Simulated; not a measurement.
Results of a calculation; reference values are marked as such.
Ionisation ladder of nickel, from Ni III to Ni VI. Each ion is in the ground configuration listed by NIST, and IE = E(next ion) - E(this ion). Code: a radial shooting solver on a logarithmic mesh with Libxc functionals. Model: scalar-relativistic Kohn-Sham, SCAN, spin-polarised, spherical densities, finite nucleus; open shells are filled with parallel spins first; meta-GGA in the generalised Kohn-Sham scheme; Fermi nuclear charge, rms radius 3.7757 fm.

Ni III: configuration [Ar] 3d8; E (hartree) -1519.98130; IE, Delta-SCF (eV) 35.469; IE, NIST (eV) 35.19; kind exp.; error (eV) +0.282
Ni IV: configuration [Ar] 3d7; E (hartree) -1518.67783; IE, Delta-SCF (eV) 54.253; IE, NIST (eV) 54.9; kind semi-emp.; error (eV) -0.667
Ni V: configuration [Ar] 3d6; E (hartree) -1516.68407; IE, Delta-SCF (eV) 75.130; IE, NIST (eV) 76.1; kind semi-emp.; error (eV) -0.930
Ni VI: configuration [Ar] 3d5; E (hartree) -1513.92308; IE, Delta-SCF (eV) 108.43; IE, NIST (eV) 108; kind semi-emp.; error (eV) +0.4

Reference values: NIST Atomic Spectra Database (exp. = measured, semi-emp. = semi-empirical, theory = theoretical value adopted there). Errors are taken from the NIST values before rounding. The ionisation energy per charge of the ion left behind rises most, in proportion, at Ni VI ([Ar] 3d5), from 15.026 to 18.072 eV. Against the entries that are not theoretical the mean signed error is -0.3 % and the largest -1.2 %. Open shells are spherical and high-spin; term and fine-structure splittings are not resolved.

Run times: 5 timed runs behind this took 0.23 to 6.6 s of wall time each (median 0.25 s), on one thread (processor not recorded).
